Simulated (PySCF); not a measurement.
**Deuteron quadrupole couplings in SiMe2(OiPr)2**

SiMe2(OiPr)2, C8H20O2Si.
Cartesian coordinates in Å at the PBE0-D3(BJ)/def2-SVP level; atoms count from 1:
```xyz
31
C8H20O2Si angstrom
Si     1.083   -0.503    0.383
C      1.558   -0.683    2.177
H      1.723   -1.745    2.417
H      0.759   -0.315    2.840
H      2.482   -0.130    2.404
C      2.457   -1.037   -0.757
H      2.657   -2.113   -0.644
H      3.382   -0.489   -0.520
H      2.207   -0.841   -1.809
O      0.747    1.079   -0.039
C     -0.212    1.888    0.616
C     -1.030    2.610   -0.440
C      0.491    2.850    1.558
H     -0.897    1.249    1.210
H     -0.368    3.228   -1.066
H     -1.788    3.261    0.021
H     -1.542    1.890   -1.094
H      1.058    2.302    2.325
H      1.198    3.477    0.993
H     -0.230    3.507    2.068
O     -0.293   -1.430    0.226
C     -1.330   -1.363   -0.730
C     -2.220   -2.573   -0.521
C     -0.800   -1.274   -2.152
H     -1.930   -0.453   -0.531
H     -1.656   -3.497   -0.723
H     -3.095   -2.542   -1.188
H     -2.572   -2.610    0.520
H     -0.218   -0.351   -2.297
H     -0.154   -2.137   -2.377
H     -1.629   -1.266   -2.876
```

Level: PBE0/pcSseg-1 (PySCF, non-relativistic); Q(2H) = 0.00286 b; rigid geometry, the same for H and D, with no vibrational averaging.

Problem. Rank these positions by the coupling χzz of a deuteron there, largest first.
A. H20 (hydrogen on carbon)
B. H8 (hydrogen on carbon)
C. H14 (hydrogen on carbon)

Solution. B (201 kHz), A (196 kHz), C (177 kHz).

Problem. What are Vzz, η and χzz (234.96 MHz × Q × Vzz) at all hydrogens?

Solution. 
```json
{"atom": "H3", "bonded to": "C2", "bond length (Å)": "1.101", "Vzz (au)": "0.2984", "η": "0.02", "χzz (kHz)": "201"}
{"atom": "H4", "bonded to": "C2", "bond length (Å)": "1.101", "Vzz (au)": "0.2996", "η": "0.02", "χzz (kHz)": "201"}
{"atom": "H5", "bonded to": "C2", "bond length (Å)": "1.101", "Vzz (au)": "0.2990", "η": "0.02", "χzz (kHz)": "201"}
{"atom": "H7", "bonded to": "C6", "bond length (Å)": "1.101", "Vzz (au)": "0.2988", "η": "0.02", "χzz (kHz)": "201"}
{"atom": "H8", "bonded to": "C6", "bond length (Å)": "1.101", "Vzz (au)": "0.2984", "η": "0.01", "χzz (kHz)": "201"}
{"atom": "H9", "bonded to": "C6", "bond length (Å)": "1.099", "Vzz (au)": "0.3010", "η": "0.02", "χzz (kHz)": "202"}
{"atom": "H14", "bonded to": "C11", "bond length (Å)": "1.109", "Vzz (au)": "0.2637", "η": "0.08", "χzz (kHz)": "177"}
{"atom": "H15", "bonded to": "C12", "bond length (Å)": "1.101", "Vzz (au)": "0.2908", "η": "0.03", "χzz (kHz)": "195"}
{"atom": "H16", "bonded to": "C12", "bond length (Å)": "1.101", "Vzz (au)": "0.2924", "η": "0.03", "χzz (kHz)": "196"}
{"atom": "H17", "bonded to": "C12", "bond length (Å)": "1.100", "Vzz (au)": "0.2941", "η": "0.03", "χzz (kHz)": "198"}
{"atom": "H18", "bonded to": "C13", "bond length (Å)": "1.100", "Vzz (au)": "0.2929", "η": "0.02", "χzz (kHz)": "197"}
{"atom": "H19", "bonded to": "C13", "bond length (Å)": "1.101", "Vzz (au)": "0.2908", "η": "0.02", "χzz (kHz)": "195"}
{"atom": "H20", "bonded to": "C13", "bond length (Å)": "1.101", "Vzz (au)": "0.2923", "η": "0.03", "χzz (kHz)": "196"}
{"atom": "H25", "bonded to": "C22", "bond length (Å)": "1.109", "Vzz (au)": "0.2685", "η": "0.05", "χzz (kHz)": "180"}
{"atom": "H26", "bonded to": "C23", "bond length (Å)": "1.101", "Vzz (au)": "0.2908", "η": "0.03", "χzz (kHz)": "195"}
{"atom": "H27", "bonded to": "C23", "bond length (Å)": "1.100", "Vzz (au)": "0.2925", "η": "0.03", "χzz (kHz)": "197"}
{"atom": "H28", "bonded to": "C23", "bond length (Å)": "1.099", "Vzz (au)": "0.2939", "η": "0.02", "χzz (kHz)": "197"}
{"atom": "H29", "bonded to": "C24", "bond length (Å)": "1.101", "Vzz (au)": "0.2872", "η": "0.02", "χzz (kHz)": "193"}
{"atom": "H30", "bonded to": "C24", "bond length (Å)": "1.102", "Vzz (au)": "0.2901", "η": "0.01", "χzz (kHz)": "195"}
{"atom": "H31", "bonded to": "C24", "bond length (Å)": "1.101", "Vzz (au)": "0.2930", "η": "0.03", "χzz (kHz)": "197"}
```

Problem. How does χzz go with the bond length over the 20 C–H bonds?

Solution. A straight-line fit has a slope of -22.0 kHz for each 0.01 Å, with a correlation coefficient of -0.91, over lengths from 1.099 to 1.109 Å. The longer bonds have the smaller couplings here.

One conformer (not necessarily the lowest) at the PBE0-D3(BJ)/def2-SVP geometry, without solvent, vibrations or thermal averaging. These gradients aren't converged with respect to the basis.

Run time: the PBE0/pcSseg-1 NMR shielding run behind this (31 atoms in its input) took 62 s of wall time on 2 threads of AMD EPYC 7R43, with a peak memory of 2.2 GiB. The host was shared, so the time is rough.
